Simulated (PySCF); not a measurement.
**Two-component Hartree-Fock for Fr⁶⁹⁺ (francium, charge +69)**

Start: [Ar]. Calculated with PySCF 2.14 in an even-tempered Gaussian basis (17 s from 25 bohr⁻², ratio 2.4; 15 p from 32 bohr⁻², ratio 2.4; 4 d from 110 bohr⁻², ratio 2.6; 4 f from 170 bohr⁻², ratio 2.6): generalised Hartree-Fock with the X2C-1e Hamiltonian and a Gaussian nucleus; one run each with spin-orbit coupling (SO) switched off, then screened by Boettger's factors.

```csv
spinor shell,electrons,"ε, spin-free (eV)","ε, screened SO (eV)",weight of nominal j (screened SO),"rms radius, screened SO (bohr)"
1s1/2,2,-107488.4,-107436.9,1.000,0.0166
2s1/2,2,-24353.6,-24338.4,1.000,0.0665
2p1/2,2,-21496.9,-23657.8,1.000,0.0559
3s1/2,2,-9563.6,-9559.1,1.000,0.162
3p1/2,2,-8717.2,-9281.0,1.000,0.153
3p3/2,4,-8717.2,-8503.0,1.000,0.167
```

Task: Where does 2p3/2 lie, and what is the 2p spin-orbit splitting (screened SO)?

Result: At -20697.3 eV, 2960.5 eV above 2p1/2.

```csv
quantity,spin-free,screened SO
E (hartree),-18682.28184,-18737.05058
M_J,0,0
⟨J²⟩,0.000,0.000
⟨L²⟩,0.000,0.118
⟨S²⟩,0.000,0.118
```

Breit and QED terms are absent; they matter most for the inner s and p1/2 levels.

Densities and radii are taken from the X2C orbitals without a picture-change correction, which distorts them close to the nucleus.

Without spin-orbit coupling the j labels of p, d and f shells carry no meaning; the spin-free column gives the mean over the occupied spinors of each nl shell.
